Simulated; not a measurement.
C2H7B2N from Hartree–Fock to CCSD(T)

```xyz
12

B    -1.227    0.269    0.578
C    -0.274   -0.129   -0.486
N    -0.231   -1.319   -1.159
B     0.361    0.516    1.074
C     0.938    0.724   -0.393
H    -0.705    1.356    1.102
H    -2.299   -0.016    0.994
H    -0.874   -2.043   -0.888
H     0.666   -1.647   -1.476
H     0.891    0.341    2.126
H     0.877    1.717   -0.827
H     1.877    0.229   -0.645
```

Charge 0, multiplicity 1. The bonds changed during the relaxation, so this is another structure than the one it started from. Geometry: relaxed with PBE0-D4/def2-TZVP. It is one conformer, not always the lowest. Frozen core, restricted reference. CBS rows extrapolate triple and quadruple zeta; past MP2 they add the triple-zeta difference.

```
     basis     HF (Eh)  MP2 corr.
def2-TZVPP  -183.63381   -0.76656
def2-QZVPP  -183.64261   -0.81539
```

Problem. Estimate the CCSD correlation energy and the (T) correction in each basis where they were run (hartree).

Solution. 
| basis | CCSD corr. | (T) |
| --- | --- | --- |
| def2-TZVPP | -0.80312 | -0.03681 |
| CBS(def2) | -0.88812 | as TZ |

Wall times of runs on this molecule (12 atoms): PBE0-D4/def2-TZVPP single point, 2.4 s; MP2/def2-QZVPP single point, 23 s; PBE0-D4/def2-TZVP relaxation, 30 s; CCSD(T)/def2-TZVPP single point, 1.9 min. They ran on 4 threads of Arm Neoverse V1. The hosts were shared with other jobs. The program was a development build.
